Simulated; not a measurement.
Values are calculated unless marked as measured or tabulated.
Species: In I. Configuration: [Kr] 4d10 5s2 5p1.

Code: a radial shooting solver on a logarithmic mesh with Libxc functionals. Model: Dirac Kohn-Sham, BLYP, spin-unpolarised, spherical densities, point nucleus; open shells are shared between the two j in proportion to 2j + 1; speed of light set to 171.295 atomic units (1.25 times the physical value, a model run).

Energy parts (eV):
total: -158666.849
kinetic: 163610.661
electron-nucleus: -382119.115
Hartree: 64165.674
exchange-correlation: -4324.068

Orbitals (lengths in bohr, moments of r in powers of bohr; <r^-3> diverges for s and p1/2):
1s1/2: occ. 2; eigenvalue (eV) -27388.07; <1/r> 50.56; <r> 0.03020; small-component weight 2.04e-02
2s1/2: occ. 2; eigenvalue (eV) -4066.342; <1/r> 11.64; <r> 0.1304; small-component weight 4.29e-03
2p1/2: occ. 2; eigenvalue (eV) -3794.494; <1/r> 11.63; <r> 0.1107; small-component weight 4.30e-03
2p3/2: occ. 4; eigenvalue (eV) -3663.353; <1/r> 11.15; <r^-3> 3940; <r> 0.1140; small-component weight 4.18e-03
3s1/2: occ. 2; eigenvalue (eV) -770.1827; <1/r> 4.128; <r> 0.3533; small-component weight 1.23e-03
3p1/2: occ. 2; eigenvalue (eV) -659.8804; <1/r> 4.041; <r> 0.3444; small-component weight 1.19e-03
3p3/2: occ. 4; eigenvalue (eV) -636.2645; <1/r> 3.923; <r^-3> 718.9; <r> 0.3514; small-component weight 1.16e-03
3d3/2: occ. 4; eigenvalue (eV) -437.6319; <1/r> 3.771; <r^-3> 112.8; <r> 0.3230; small-component weight 1.09e-03
3d5/2: occ. 6; eigenvalue (eV) -432.6297; <1/r> 3.739; <r^-3> 108.2; <r> 0.3253; small-component weight 1.08e-03
4s1/2: occ. 2; eigenvalue (eV) -115.9930; <1/r> 1.614; <r> 0.8588; small-component weight 3.24e-04
4p1/2: occ. 2; eigenvalue (eV) -79.9666; <1/r> 1.497; <r> 0.9133; small-component weight 2.86e-04
4p3/2: occ. 4; eigenvalue (eV) -75.8333; <1/r> 1.458; <r^-3> 125.8; <r> 0.9327; small-component weight 2.76e-04
4d3/2: occ. 4; eigenvalue (eV) -19.1585; <1/r> 1.147; <r^-3> 12.82; <r> 1.174; small-component weight 1.81e-04
4d5/2: occ. 6; eigenvalue (eV) -18.6040; <1/r> 1.136; <r^-3> 12.18; <r> 1.184; small-component weight 1.78e-04
5s1/2: occ. 2; eigenvalue (eV) -7.9371; <1/r> 0.4858; <r> 2.649; small-component weight 3.61e-05
5p1/2: occ. 0.333333; eigenvalue (eV) -2.6131; <1/r> 0.3503; <r> 3.679; small-component weight 1.80e-05
5p3/2: occ. 0.666667; eigenvalue (eV) -2.4270; <1/r> 0.3386; <r^-3> 5.591; <r> 3.800; small-component weight 1.68e-05

The highest occupied level is 5p3/2 at -2.427 eV. The density falls to 0.001 e/bohr^3 at r = 4.66 bohr.

Cost: the calculation behind this took 0.18 s of wall time on one thread (processor not recorded).
